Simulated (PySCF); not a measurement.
## Cost of excited-state runs on `[CH3][Ge@@H]1[CH2]C(=O)[C@H](F)[CH2]1`, C$_{5}$H$_{9}$FGeO

Geometry:
```tsv
atom	x (Å)	y (Å)	z (Å)
C1	2.349	0.084	-0.538
Ge2	0.810	-0.407	0.600
C3	-0.598	-1.430	-0.391
C4	-1.797	-0.592	-0.110
O5	-2.873	-0.981	0.259
C6	-1.433	0.892	-0.168
F7	-0.736	1.132	-1.346
C8	-0.453	1.103	0.972
H9	3.012	0.763	-0.011
H10	1.988	0.577	-1.437
H11	2.914	-0.798	-0.824
H12	1.241	-1.121	1.865
H13	-0.767	-2.465	-0.107
H14	-0.372	-1.387	-1.455
H15	-2.308	1.547	-0.165
H16	-0.966	0.996	1.926
H17	-0.019	2.100	0.918
```

PySCF with density fitting, on 1 thread of an Arm Neoverse V1, shared host. Command: `OMP_NUM_THREADS=1 python excited_run.py task.json out`

Question: How long does this run take, and how much memory?
- circular dichroism and optical rotation, PBE0/def2-SVPD; 12 states; writes grids

Answer: 
```csv
run,level,basis functions,wall time,peak memory (GiB)
circular dichroism and optical rotation,PBE0/def2-SVPD,256,2.4 min,1.1
```
Times from a shared host are rough.
